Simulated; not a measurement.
Results of a calculation; reference values are marked as such.
Question: Isoelectronic series with 17 electrons, all held in the configuration [Ne] 3s2 3p5, which need not be the ground one along the series. Code: a radial shooting solver on a logarithmic mesh with Libxc functionals. Model: scalar-relativistic Kohn-Sham, r2SCAN, spin-unpolarised, spherical densities, finite nucleus; meta-GGA in the generalised Kohn-Sham scheme; Fermi nuclear charge, rms radius of each element as measured or else 0.836 A^(1/3) + 0.57 fm. Total energies (hartree) and orbital eigenvalues (eV):

| ion | E (hartree) | 3p | 3s |
|---|---|---|---|
| Cl | -461.58495 | -8.9174 | -21.6005 |
| Ti5+ | -846.74893 | -111.0675 | -137.1344 |
| Co10+ | -1355.11596 | -293.1350 | -333.5782 |
| Ge15+ | -1988.32379 | -552.9477 | -609.3362 |
| Rb20+ | -2748.69978 | -890.5661 | -965.3116 |
| Mo25+ | -3639.15288 | -1306.613 | -1403.201 |
| Ag30+ | -4663.20864 | -1802.013 | -1925.280 |
| Te35+ | -5825.06148 | -2377.924 | -2534.382 |
| Sm45+ | -8582.9172 | -3776.964 | -4028.178 |
| Ho50+ | -10191.6801 | -4603.464 | -4922.031 |
| Hf55+ | -11964.0868 | -5517.227 | -5921.508 |
| Ir60+ | -13909.8720 | -6520.497 | -7033.873 |
| Pb65+ | -16040.4638 | -7615.767 | -8267.850 |
| Fr70+ | -18369.4601 | -8805.797 | -9634.016 |
| U75+ | -20913.7180 | -10093.62 | -11145.56 |
| Bk80+ | -23694.9660 | -11482.56 | -12819.45 |
| No85+ | -26737.2253 | -12976.31 | -14675.56 |
| Bh90+ | -30073.3024 | -14578.88 | -16740.49 |
| Cn95+ | -33743.3930 | -16294.70 | -19047.56 |
| Ts100+ | -37802.0956 | -18128.57 | -21641.64 |

Estimate the row of La40+.

Answer: E (hartree) -7129.6890; 3p -3035.714; 3s -3233.965.

Run times: 21 timed runs behind this needed 0.08 to 0.1 s of wall time each (median 0.09 s), on one thread (processor not recorded).
